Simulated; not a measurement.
B(Br)(vinyl)(NH2) (C₂H₅BBrN), SMILES B(C=C)(Br)N.

Coordinates come from a PBE0-D3(BJ)/def2-SVP optimisation. The structure was generated by enumeration, and PubChem lists no compound with its InChIKey, so it may never have been made. One conformer was computed; it need not be the lowest.

Two levels are set side by side: PBE/def2-SVPD and PBE0/def2-SVPD. Energy differences of separate SCF runs at the same geometry; the states with an electron removed or added have multiplicity 2 and 2. Differences are taken from unrounded values.

| quantity | PBE |
|---|---|
| vertical ionisation energy (eV) | 9.44 |
| vertical singlet–triplet gap (eV) | 3.93 |

Problem. These are the PBE values. What does PBE0 give? (Estimate from the structure and the level; the computed values follow.)

Solution. 
```json
[
 {"quantity": "vertical ionisation energy (eV)", "PBE0": "9.80", "PBE minus PBE0": "-0.36"},
 {"quantity": "vertical singlet–triplet gap (eV)", "PBE0": "3.83", "PBE minus PBE0": "0.10"}
]
```
